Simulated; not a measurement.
Coupled-cluster diagnostics for SnHMe2(OSiMe3) (C5H16OSiSn).

Geometry of the singlet (PBE-D4/def2-SVP):

```xyz
24

Sn   -1.7240   -0.6904    0.3874
H    -1.3829   -2.0422   -0.6590
C    -2.1884   -1.2892    2.4123
H    -1.3811   -1.9393    2.7992
H    -3.1498   -1.8377    2.4455
H    -2.2597   -0.3839    3.0452
C    -3.1596    0.6830   -0.4703
H    -2.8178    0.9927   -1.4761
H    -3.2344    1.5763    0.1791
H    -4.1552    0.2051   -0.5530
O    -0.0233    0.3805    0.5793
Si    1.3950    0.3402   -0.3202
C     2.3063   -1.2933   -0.0286
C     2.4585    1.7869    0.2569
C     1.0075    0.5113   -2.1678
H     3.2697   -1.3264   -0.5799
H     1.6974   -2.1584   -0.3662
H     2.5274   -1.4340    1.0498
H     2.6740    1.7066    1.3423
H     3.4272    1.8197   -0.2844
H     1.9369    2.7512    0.0879
H     0.3818   -0.3328   -2.5277
H     0.4593    1.4541   -2.3733
H     1.9348    0.5198   -2.7786
```

In the def2 sets Sn takes a core potential; there is no spin–orbit coupling. Correlated methods freeze 15 core orbitals; core or outer-core shells of Sn are correlated, in sets that lack core-valence functions.

(1) Estimate the CCSD(T) correlation energy, the shares of MP2 and (T), T1 and the reference's ⟨S²⟩ for: charge 0, singlet, own geometry in def2-TZVP; and the rough time on 2 threads of AMD EPYC 7R13 on a shared host and a share (18 GiB) of an NVIDIA H100 80GB HBM3.

Results:

(1) 
| state | basis | correlation (eV) | MP2 share (%) | (T) share (%) | T1 | ⟨S²⟩ (pure) | wall time |
| --- | --- | --- | --- | --- | --- | --- | --- |
| charge 0, singlet, own geometry | def2-TZVP | -45.906 | 91.6 | 3.6 | 0.012 | 0.00 (0.00) | 19 s |
Customary marks for T1 are 0.02 (closed shells), 0.045 (open shells) and about 0.05 (3d metals). T1 stays under 0.02 throughout.
